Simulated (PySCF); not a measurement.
# Spinor energies of Fm⁹⁸⁺ (fermium, charge +98)

Start: 1s2. Calculated with PySCF 2.14 in an uncontracted even-tempered set (15 s from 48 bohr⁻², ratio 2.6; 13 p from 63 bohr⁻², ratio 2.6; 6 d from 64 bohr⁻², ratio 2.8; 3 f from 2700 bohr⁻², ratio 2.8): generalised Hartree-Fock with the X2C-1e Hamiltonian and a Gaussian nucleus; spin-orbit coupling (SO) screened by Boettger's factors.

```json
{"spinor shell": "1s1/2", "electrons": "2", "ε, screened SO (eV)": "-158705.1", "weight of nominal j (screened SO)": "1.000", "rms radius, screened SO (bohr)": "0.0133"}
```

| quantity | screened SO |
| --- | --- |
| E (hartree) | -11754.83582 |
| M_J | 0 |
| ⟨J²⟩ | 0.000 |
| ⟨L²⟩ | 0.000 |
| ⟨S²⟩ | 0.000 |

Breit and QED terms are absent; they matter most for the inner s and p1/2 levels.

Densities and radii are taken from the X2C orbitals without a picture-change correction, which distorts them close to the nucleus.
